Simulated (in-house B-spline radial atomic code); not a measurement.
Response and correlation along the 52-electron series, closed shell [Kr] 4d10 (4f5/2)6; the second-order energy is extrapolated in partial waves. Computed with an all-electron radial atomic-structure program (B-spline basis): relativistic RPA and second-order many-body perturbation theory on Dirac-Hartree-Fock.

Closed in jj coupling only.

For ions that NIST doesn't list, the configuration is carried over from the isoelectronic series.

| ion | Z | dipole polarisability (bohr³) | quadrupole polarisability (bohr⁵) | ratio of RPA to uncoupled dipole | second order correlation energy (Eh) | C6 of two such ions (Eh bohr⁶) |
| --- | --- | --- | --- | --- | --- | --- |
| Fm48+ | 100 | 0.01526 | 0.0019337 | 0.91576 | -3.6278 | 0.0051409 |
| Md49+ | 101 | 0.014462 | 0.0017588 | 0.91624 | -3.6381 | 0.0047211 |
| No50+ | 102 | ? | ? | ? | ? | ? |
| Lr51+ | 103 | ? | ? | ? | ? | ? |
| Rf52+ | 104 | 0.012373 | 0.001336 | 0.91765 | -3.6704 | 0.0036867 |

Q: Fill in the row of No50+.

A: dipole polarisability (bohr³): 0.013717; quadrupole polarisability (bohr⁵): 0.0016023; ratio of RPA to uncoupled dipole: 0.91671; second order correlation energy (Eh): -3.6486; C6 of two such ions (Eh bohr⁶): 0.0043417.

Q: Fill in the row of Lr51+.

A: dipole polarisability (bohr³): 0.013022; quadrupole polarisability (bohr⁵): 0.001462; ratio of RPA to uncoupled dipole: 0.91719; second order correlation energy (Eh): -3.6593; C6 of two such ions (Eh bohr⁶): 0.0039982.

Q: How fast does the dipole polarisability fall along the series?

A: From 0.01526 to 0.01237 bohr³; a fit of its logarithm against log Z from Z = 100 to 104 has slope -5.35.

Cost: 5 timed runs behind this took 8.4 to 14 s of wall time each (median 11 s), on one thread (processor not recorded).
